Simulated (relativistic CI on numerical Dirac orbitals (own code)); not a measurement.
**Sg V: sensitivity of the levels to the model**

Base calculation: Dirac-Coulomb-Breit CI, orbitals from a KLI potential per configuration, model QED, valence Slater integrals scaled by 0.85, P86 correlation energy added to each configuration.

Configuration list (outside the closed core [Xe] 4f14 5d10 6s2): 5f¹⁴6p⁶6d², 5f¹⁴6p⁶6d7s, 5f¹⁴6p⁶7s², 5f¹⁴6p⁶6d7p, 5f¹⁴6p⁶6d6f, 5f¹⁴6p⁶7s7p, 5f¹⁴6p⁶6d6g, 5f¹⁴6p⁶6d7d, 5f¹⁴6p⁶6f², 5f¹⁴6p⁶6d8s, 5f¹⁴6p⁶6d8p, 5f¹⁴6p⁶7s8s, 5f¹⁴6p⁶7p², 5f¹⁴6p⁶6f7s, 5f¹⁴6p⁵6d³, 5f¹⁴6p⁶6d9s, 5f¹⁴6p⁶6d8d, 5f¹⁴6p⁶5g², 5f¹³6p⁶6d³, 5f¹⁴6p⁶6d5g, 5f¹⁴6p⁶6d9p, 5f¹³6p⁶6d²7s, 5f¹⁴6p⁶6g², 5f¹⁴6p⁶5g7s, 5f¹⁴6p⁶7p8s, 5f¹⁴6p⁶6f7p, 5f¹³6p⁶6d²5g, 5f¹⁴6p⁶5g8s, 5f¹⁴6p⁵6d²6f, 5f¹⁴6p⁶6g7s. Double excitations out of closed p, d and f shells are left out; levels of such configurations are missing from the list, as are those of other unlisted configurations, and high levels can miss mixing partners. These lack a partner that the ground configuration has and come out too high: 5f¹³6p⁶6d²7s, 5f¹³6p⁶6d²5g, 5f¹⁴6p⁵6d²6f.

Variants: (1) Slater integrals left unscaled; (2) no correlation estimate; (3) one mean potential for all configurations. Shifts of the energy above 5f¹⁴6p⁶6d² ³F2, in cm⁻¹, for the lowest level and the first level of each name with at least 55 % of one term (blank where a level changes its place among those of its configuration and J or its character, or is not in the variant):

| Level | Base | Δ(1) | Δ(2) | Δ(3) |
| --- | --- | --- | --- | --- |
| 5f¹⁴6p⁶6d² ³F2 | 0.0 | 0.0 | 0.0 | 0.0 |
| 5f¹⁴6p⁶6d² ³F3 | 11300.5 | -120.6 | +27.0 | -156.0 |
| 5f¹⁴6p⁶6d² ³P0 | 12662.3 | +1865.4 | -23.9 | +2.5 |
| 5f¹⁴6p⁶6d² ³F4 | 18227.2 | +451.0 | +22.0 | -187.4 |
| 5f¹⁴6p⁶6d² ³P1 | 20555.7 | +1493.6 | +21.8 | -164.7 |
| 5f¹⁴6p⁶6d7s ³D1 | 26060.2 | +1039.5 | -2777.1 | -39.8 |
| 5f¹⁴6p⁶6d² ¹G4 | 29427.9 | +1365.6 | +18.2 | -269.6 |
| 5f¹⁴6p⁶6d7s ³D3 | 39359.7 | +918.4 | -2780.4 | -36.0 |
| 5f¹⁴6p⁶6d² ¹S0 | 43108.8 | +1861.3 | -1556.6 | +72.9 |
| 5f¹⁴6p⁶6d7s ¹D2 | 50213.3 | +3205.9 |  | +60.8 |
| 5f¹⁴6p⁶7s² ¹S0 | 65401.0 | +3398.9 | -3257.2 | +1116.7 |
| 5f¹⁴6p⁶6d7p ³F°2 | 86434.5 | +124.0 | -4272.2 | +544.1 |
| 5f¹⁴6p⁶6d7p ³F°3 | 104550.1 | +589.9 | -4280.4 | +791.4 |
| 5f¹⁴6p⁶7s7p ³P°0 | 109522.4 | -348.3 | -5983.1 | +2274.3 |
| 5f¹⁴6p⁶7s7p ³P°1 | 115979.9 | +477.6 | -5692.8 | +1992.5 |
| 5f¹⁴6p⁶6d7p ³P°0 | 129189.7 | +2084.1 | -4347.4 | +985.4 |
| 5f¹⁴6p⁶6d7p ³F°4 | 137636.1 | +1050.8 | -4276.9 | +939.5 |
| 5f¹⁴6p⁶7s7p ³P°2 | 149775.4 | +781.5 | -6039.6 | +2754.3 |
| 5f¹⁴6p⁶7s7p ¹P°1 | 168679.9 | +4273.3 | -5756.2 | +2021.3 |
| 5f¹⁴6p⁶7p² ³P0 | 189329.5 | +1454.5 | -6292.7 | +2800.6 |
| 5f¹⁴6p⁶6d8s ³D1 | 194954.5 | +1119.7 | -5118.7 | +1497.8 |
| 5f¹⁴6p⁶6d8s ³D2 | 196119.3 | +1441.0 | -5190.7 | +1622.8 |

At this charge configurations can still be misplaced by up to about 7 % of their energy. Levels and lines within the n = 5 or 6 shells can be off by up to 10 % or somewhat more, and those that change n by about 2 %, since core polarisation is missing.

Ionisation energy from the two ground configurations alone: base 47.28 eV; Slater integrals left unscaled 47.39 eV; no correlation estimate 46.11 eV. The NIST ASD value (semi-empirical) is 47.2 eV.

LS names give the leading component of a level, which can be under half, so a name can repeat, a term be missing and a line seem to break the LS rules.

Run times: 4 timed runs behind this took 2.7 to 6.7 s of wall time each, on one thread of AMD EPYC 7R43 (Zen 3). The hosts were shared with other jobs.
